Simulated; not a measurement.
Reactions of CHClOSeZn (`O=C[Se][Zn][Cl]`).

Gas-phase electronic energies from the program, PBE0-D4/def2-TZVP geometries. CCSD(T)/CBS adds triple-zeta CCSD(T) − MP2 to the extrapolated MP2 energy (def2 sets, frozen cores). This one scheme is used for every species, atoms too. For atomizations the MP2-based limit and the directly extrapolated one differ by several kJ/mol either way, and by 10 to 25 for some Ge, Se and Sn compounds, so smaller differences from it don't rank the levels. Functionals use def2-TZVPP. Open shells (•) are unrestricted, without spin–orbit coupling. Spin–orbit coupling would lower the free atoms: a little for C, Cl, O; clearly for Se. Bonds to Se, Zn are less sure, by a few kJ/mol each and by 10 to 20 or more in all where they break to atoms, as the def2 sets lack core-valence functions. Scalar relativity is left out up to krypton. One conformer a species, not always the lowest. Close contacts that the SMILES don't draw, and that count in the energies: Zn···O 2.19 Å in `O=C[Se][Zn][Cl]`.

```
                                                          reaction  CCSD(T)/CBS(def2) (kcal/mol)
        `O=C[Se][Zn][Cl]` + ethanol → `CC[O][Zn][Cl]` + `O=C[SeH]`                          26.5
             `O=C[Se][Zn][Cl]` + HCl → `[Cl][Zn][Cl]` + `O=C[SeH]`                             ?
           `O=C[Se][Zn][Cl]` + CH₃SH → `C[S][Zn][Cl]` + `O=C[SeH]`                             ?
          `O=C[Se][Zn][Cl]` → C• + Cl• + H• + O• + Se• + Zn (atom)                         476.9
           `O=C[Se][Zn][Cl]` + CH₃OH → `C[O][Zn][Cl]` + `O=C[SeH]`                          27.2
`O=C[Se][Zn][Cl]` + dimethylamine → `C[N](C)[Zn][Cl]` + `O=C[SeH]`                          32.6
```

Q: Fill in the missing values. (Best estimate.)

A: Computed: `O=C[Se][Zn][Cl]` + HCl → `[Cl][Zn][Cl]` + `O=C[SeH]`: +2.4 kcal/mol; `O=C[Se][Zn][Cl]` + CH₃SH → `C[S][Zn][Cl]` + `O=C[SeH]`: +13.3 kcal/mol.

Largest T1 diagnostic: 0.017, for Zn (atom).

Wall-clock times of runs on species here (2 to 11 atoms): PBE0-D4/def2-TZVPP single point (12 runs), 0.2 to 5.5 s each on 2 to 8 threads; CCSD(T)/def2-TZVPP single point (6 runs), 0.25 to 36 s each on 2 to 4 threads; PBE0-D4/def2-TZVP relaxation (12 runs), 0.65 to 76 s each on 2 to 8 threads; PBE0-D4/def2-TZVP vibrational analysis (12 runs), 1.5 s to 3.3 min each on 2 to 8 threads. They ran on various AMD EPYC, Arm Neoverse and Intel Xeon processors (where recorded). Some hosts were shared, so the times are rough. The program was a development build.
